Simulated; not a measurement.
# Nudged elastic band run: Ag$_{12}$N

Input:

```yaml
crystal:
  lattice:
    - [5.784133, 0.0, 0.0]
    - [2.892067, 5.009207, 0.0]
    - [0.0, 0.0, 16.722725]
  atoms:
    - { symbol: Ag, position: [0.1666667, 0.1666667, 0.0597989] }
    - { symbol: Ag, position: [0.6666667, 0.1666667, 0.0597989] }
    - { symbol: Ag, position: [0.1666667, 0.6666667, 0.0597989] }
    - { symbol: Ag, position: [0.6666667, 0.6666667, 0.0597989] }
    - { symbol: Ag, position: [-0.16771829, 0.33328765, 0.20572964] }
    - { symbol: Ag, position: [0.3339028, 0.33325884, 0.20574981] }
    - { symbol: Ag, position: [-0.16662368, 0.83276283, 0.20892412] }
    - { symbol: Ag, position: [0.33394394, 0.83160412, 0.20570767] }
    - { symbol: Ag, position: [-0.0055225, -0.00632682, 0.35126599] }
    - { symbol: Ag, position: [0.51114055, -0.00627608, 0.35127871] }
    - { symbol: Ag, position: [-0.00546941, 0.51027666, 0.35130795] }
    - { symbol: Ag, position: [0.50005211, 0.49930399, 0.34665982] }
    - { symbol: "N", position: [0.16673568, 0.16578579, 0.41872582] }
basis:
  ecutwfc: 420.0
kpoints:
  mp_grid: { grid: [3, 3, 1] }
hamiltonian:
  xc: pbe
  pseudopotentials: { kind: paw, paw: { folder: soft_1 } }
scf:
  occupations: { method: fermi_dirac, width: 0.05 }
  lower_state_search: "off"
  max_iter: 82
neb:
  images: 3
  f_tol: 0.05
  max_iterations: 50
  order_check: false
  spring: 0.05
  optimiser: fire
  constraints: [{ sites: [0, 1, 2, 3] }]
  final_atoms:
    - { symbol: Ag, position: [0.1666667, 0.1666667, 0.0597989] }
    - { symbol: Ag, position: [0.6666667, 0.1666667, 0.0597989] }
    - { symbol: Ag, position: [0.1666667, 0.6666667, 0.0597989] }
    - { symbol: Ag, position: [0.6666667, 0.6666667, 0.0597989] }
    - { symbol: Ag, position: [-0.16605602, 0.33160417, 0.20570767] }
    - { symbol: Ag, position: [0.33337636, 0.33276288, 0.20892412] }
    - { symbol: Ag, position: [-0.16609716, 0.83325889, 0.20574981] }
    - { symbol: Ag, position: [0.33228175, 0.8332877, 0.20572964] }
    - { symbol: Ag, position: [5.215e-05, -0.00069596, 0.34665982] }
    - { symbol: Ag, position: [0.49453063, 0.01027671, 0.35130795] }
    - { symbol: Ag, position: [0.01114059, 0.49372397, 0.35127871] }
    - { symbol: Ag, position: [0.49447754, 0.49367323, 0.35126599] }
    - { symbol: "N", position: [0.66673572, -0.33421416, 0.41872582] }
```

Launched with:

```bash
$ dft run input.yaml --threads 4 --pin off --max-ram 10240MiB --backend cpu --events-out ev --progress --plain --runs-dir out
```

Output, in part (warnings, iteration lines):

```
NEB end point (image 0): max|allowed force component| = 1.735e-2 eV/Å (the criterion of neb.relax_end_points is 1.000e-2)
NEB end point (image 4): max|allowed force component| = 1.735e-2 eV/Å (the criterion of neb.relax_end_points is 1.000e-2)
NEB iter   1: max|band force component| = 2.452e1 eV/Å  barrier→ = 6.2722 eV  barrier← = 6.2722 eV  Δτ_max = 0.2000 Å  (68 SCF iters)
NEB iter   2: max|band force component| = 3.920e0 eV/Å  barrier→ = 1.0861 eV  barrier← = 1.0861 eV  Δτ_max = 0.0789 Å  (32 SCF iters)
NEB iter   3: max|band force component| = 1.786e0 eV/Å  barrier→ = 0.8769 eV  barrier← = 0.8769 eV  Δτ_max = 0.0928 Å  (29 SCF iters)
NEB iter   4: max|band force component| = 1.184e0 eV/Å  barrier→ = 0.6916 eV  barrier← = 0.6916 eV  Δτ_max = 0.0061 Å  (27 SCF iters)
NEB iter   5: max|band force component| = 1.147e0 eV/Å  barrier→ = 0.6717 eV  barrier← = 0.6717 eV  Δτ_max = 0.0122 Å  (18 SCF iters)
NEB iter   6: max|band force component| = 1.096e0 eV/Å  barrier→ = 0.6338 eV  barrier← = 0.6338 eV  Δτ_max = 0.0183 Å  (21 SCF iters)
NEB iter   7: max|band force component| = 1.129e0 eV/Å  barrier→ = 0.5809 eV  barrier← = 0.5809 eV  Δτ_max = 0.0246 Å  (23 SCF iters)
NEB iter   8: max|band force component| = 1.153e0 eV/Å  barrier→ = 0.5167 eV  barrier← = 0.5167 eV  Δτ_max = 0.0311 Å  (23 SCF iters)
NEB iter   9: max|band force component| = 1.148e0 eV/Å  barrier→ = 0.4448 eV  barrier← = 0.4448 eV  Δτ_max = 0.0375 Å  (24 SCF iters)
NEB iter  10: max|band force component| = 1.084e0 eV/Å  barrier→ = 0.3938 eV  barrier← = 0.3938 eV  Δτ_max = 0.0049 Å  (24 SCF iters)
NEB iter  11: max|band force component| = 1.057e0 eV/Å  barrier→ = 0.3910 eV  barrier← = 0.3910 eV  Δτ_max = 0.0098 Å  (16 SCF iters)
NEB iter  12: max|band force component| = 1.004e0 eV/Å  barrier→ = 0.3860 eV  barrier← = 0.3860 eV  Δτ_max = 0.0145 Å  (19 SCF iters)
NEB iter  13: max|band force component| = 9.269e-1 eV/Å  barrier→ = 0.3799 eV  barrier← = 0.3799 eV  Δτ_max = 0.0190 Å  (19 SCF iters)
NEB iter  14: max|band force component| = 8.260e-1 eV/Å  barrier→ = 0.3734 eV  barrier← = 0.3734 eV  Δτ_max = 0.0231 Å  (19 SCF iters)
NEB iter  15: max|band force component| = 7.027e-1 eV/Å  barrier→ = 0.3671 eV  barrier← = 0.3671 eV  Δτ_max = 0.0265 Å  (19 SCF iters)
NEB iter  16: max|band force component| = 5.586e-1 eV/Å  barrier→ = 0.3609 eV  barrier← = 0.3609 eV  Δτ_max = 0.0324 Å  (20 SCF iters)
NEB iter  17: max|band force component| = 4.517e-1 eV/Å  barrier→ = 0.3532 eV  barrier← = 0.3532 eV  CI = image 1  Δτ_max = 0.0374 Å  (20 SCF iters)
NEB iter  18: max|band force component| = 4.313e-1 eV/Å  barrier→ = 0.3452 eV  barrier← = 0.3452 eV  CI = image 1  Δτ_max = 0.0402 Å  (22 SCF iters)
NEB iter  19: max|band force component| = 4.179e-1 eV/Å  barrier→ = 0.3367 eV  barrier← = 0.3367 eV  CI = image 1  Δτ_max = 0.0392 Å  (23 SCF iters)
NEB iter  20: max|band force component| = 4.655e-1 eV/Å  barrier→ = 0.3294 eV  barrier← = 0.3294 eV  CI = image 1  Δτ_max = 0.0040 Å  (23 SCF iters)
NEB iter  21: max|band force component| = 4.072e-1 eV/Å  barrier→ = 0.3295 eV  barrier← = 0.3295 eV  CI = image 1  Δτ_max = 0.0074 Å  (16 SCF iters)
NEB iter  22: max|band force component| = 3.995e-1 eV/Å  barrier→ = 0.3297 eV  barrier← = 0.3297 eV  CI = image 1  Δτ_max = 0.0102 Å  (18 SCF iters)
NEB iter  23: max|band force component| = 3.865e-1 eV/Å  barrier→ = 0.3300 eV  barrier← = 0.3300 eV  CI = image 1  Δτ_max = 0.0135 Å  (19 SCF iters)
NEB iter  24: max|band force component| = 3.674e-1 eV/Å  barrier→ = 0.3304 eV  barrier← = 0.3304 eV  CI = image 1  Δτ_max = 0.0166 Å  (19 SCF iters)
NEB iter  25: max|band force component| = 3.412e-1 eV/Å  barrier→ = 0.3308 eV  barrier← = 0.3308 eV  CI = image 1  Δτ_max = 0.0192 Å  (19 SCF iters)
NEB iter  26: max|band force component| = 3.390e-1 eV/Å  barrier→ = 0.3308 eV  barrier← = 0.3308 eV  CI = image 1  Δτ_max = 0.0236 Å  (18 SCF iters)
NEB iter  27: max|band force component| = 3.663e-1 eV/Å  barrier→ = 0.3304 eV  barrier← = 0.3304 eV  CI = image 1  Δτ_max = 0.0284 Å  (19 SCF iters)
NEB iter  28: max|band force component| = 3.211e-1 eV/Å  barrier→ = 0.3294 eV  barrier← = 0.3294 eV  CI = image 1  Δτ_max = 0.0332 Å  (20 SCF iters)
NEB iter  29: max|band force component| = 1.917e-1 eV/Å  barrier→ = 0.3271 eV  barrier← = 0.3271 eV  CI = image 1  Δτ_max = 0.0379 Å  (21 SCF iters)
NEB iter  30: max|band force component| = 1.413e-1 eV/Å  barrier→ = 0.3232 eV  barrier← = 0.3232 eV  CI = image 1  Δτ_max = 0.0406 Å  (22 SCF iters)
NEB iter  31: max|band force component| = 1.606e-1 eV/Å  barrier→ = 0.3180 eV  barrier← = 0.3180 eV  CI = image 1  Δτ_max = 0.0037 Å  (21 SCF iters)
NEB iter  32: max|band force component| = 1.218e-1 eV/Å  barrier→ = 0.3175 eV  barrier← = 0.3175 eV  CI = image 1  Δτ_max = 0.0068 Å  (14 SCF iters)
NEB iter  33: max|band force component| = 8.386e-2 eV/Å  barrier→ = 0.3168 eV  barrier← = 0.3168 eV  CI = image 1  Δτ_max = 0.0086 Å  (17 SCF iters)
NEB iter  34: max|band force component| = 1.079e-1 eV/Å  barrier→ = 0.3158 eV  barrier← = 0.3158 eV  CI = image 1  Δτ_max = 0.0027 Å  (17 SCF iters)
NEB iter  35: max|band force component| = 8.685e-2 eV/Å  barrier→ = 0.3156 eV  barrier← = 0.3156 eV  CI = image 1  Δτ_max = 0.0048 Å  (13 SCF iters)
NEB iter  36: max|band force component| = 6.631e-2 eV/Å  barrier→ = 0.3151 eV  barrier← = 0.3151 eV  CI = image 1  Δτ_max = 0.0059 Å  (16 SCF iters)
NEB iter  37: max|band force component| = 5.910e-2 eV/Å  barrier→ = 0.3145 eV  barrier← = 0.3145 eV  CI = image 1  Δτ_max = 0.0059 Å  (16 SCF iters)
NEB iter  38: max|band force component| = 6.681e-2 eV/Å  barrier→ = 0.3138 eV  barrier← = 0.3138 eV  CI = image 1  Δτ_max = 0.0069 Å  (15 SCF iters)
NEB iter  39: max|band force component| = 5.718e-2 eV/Å  barrier→ = 0.3131 eV  barrier← = 0.3131 eV  CI = image 1  Δτ_max = 0.0080 Å  (16 SCF iters)
NEB iter  40: max|band force component| = 4.828e-2 eV/Å  barrier→ = 0.3124 eV  barrier← = 0.3124 eV  CI = image 1  Δτ_max = 0.0000 Å  (16 SCF iters)
```

The run converged. The profile has 2 maxima (images 1, 3) with wells between them (image 2): this band takes more than one step, which may be the mechanism or a detour left from its start path. The order of the stationary point at the top wasn't checked. Limits of this set-up: coarse k mesh, thin slab, slab without dipole correction, odd electron count without spin.

Final band (atoms are numbered from 1 in the order of the input):

| image | path coordinate (Å) | energy (eV) | Ag9–N13 (Å) | Ag12–N13 (Å) |
| --- | --- | --- | --- | --- |
| 0 | 0.00 | 0.00 | 2.06 | 3.55 |
| 1 | 1.05 | 0.31 | 2.02 | 2.50 |
| 2 | 1.86 | 0.09 | 2.07 | 2.06 |
| 3 | 2.87 | 0.26 | 2.79 | 2.02 |
| 4 | 3.75 | 0.00 | 3.55 | 2.06 |

Time of the run: 12 min on 4 threads of Intel(R) Xeon(R) Platinum 8488C (Sapphire Rapids), with other jobs on the host, peak memory 2.4 GiB.
